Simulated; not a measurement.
All-electron atom: W4+ in [Xe] 4f14 5d2. All-electron calculation, Dirac Kohn-Sham, PBEsol, spin-unpolarised, spherical densities, point nucleus; open shells are shared between the two j in proportion to 2j + 1. Program: a radial shooting solver on a logarithmic mesh with Libxc functionals.

Unscreened Slater integrals over Kohn-Sham orbitals (hartree). Large and small components are both included. Empty in this configuration: 6s1/2.

integral,value
"F0(5d5/2,5d5/2)",0.53844
"F2(5d5/2,5d5/2)",0.28506
"F4(5d5/2,5d5/2)",0.19007
"F0(5d5/2,5d3/2)",0.54453
"F2(5d5/2,5d3/2)",0.28800
"G2(5d5/2,5d3/2)",0.28775
"G4(5d5/2,5d3/2)",0.19186
"F0(5d5/2,4f7/2)",0.68666
"F2(5d5/2,4f7/2)",0.16658
"F4(5d5/2,4f7/2)",0.079495
"G1(5d5/2,4f7/2)",0.064623
"G3(5d5/2,4f7/2)",0.056893
"G5(5d5/2,4f7/2)",0.044483
"F0(5d5/2,4f5/2)",0.68775
"F2(5d5/2,4f5/2)",0.16420
"F4(5d5/2,4f5/2)",0.077844
"G1(5d5/2,4f5/2)",0.062044
"G3(5d5/2,4f5/2)",0.055107
"G5(5d5/2,4f5/2)",0.043191
"F0(5d5/2,6s1/2)",0.41840
"G2(5d5/2,6s1/2)",0.11191
"F0(5d3/2,5d3/2)",0.55089
"F2(5d3/2,5d3/2)",0.29137
"F0(5d3/2,4f7/2)",0.70116
"F2(5d3/2,4f7/2)",0.17433
"G3(5d3/2,4f7/2)",0.060766
"G5(5d3/2,4f7/2)",0.047352
"F0(5d3/2,4f5/2)",0.70231
"F2(5d3/2,4f5/2)",0.17187
"G1(5d3/2,4f5/2)",0.067227
"G3(5d3/2,4f5/2)",0.059000
"F0(5d3/2,6s1/2)",0.42071
"G2(5d3/2,6s1/2)",0.10609
"F0(4f7/2,4f7/2)",1.5139
"F2(4f7/2,4f7/2)",0.73090
"F4(4f7/2,4f7/2)",0.46088
"F6(4f7/2,4f7/2)",0.33224
"F0(4f7/2,4f5/2)",1.5251
"F2(4f7/2,4f5/2)",0.73647
"F4(4f7/2,4f5/2)",0.46444
"G2(4f7/2,4f5/2)",0.73363
"G4(4f7/2,4f5/2)",0.46273
"G6(4f7/2,4f5/2)",0.33361
"F0(4f7/2,6s1/2)",0.47853
"G3(4f7/2,6s1/2)",0.019306
"F0(4f5/2,4f5/2)",1.5366
"F2(4f5/2,4f5/2)",0.74229
"F4(4f5/2,4f5/2)",0.46818
"F0(4f5/2,6s1/2)",0.47903
"G3(4f5/2,6s1/2)",0.018974
"F0(6s1/2,6s1/2)",0.36630

Time and hardware: the calculation behind this needed 0.2 s on one thread (processor not recorded).
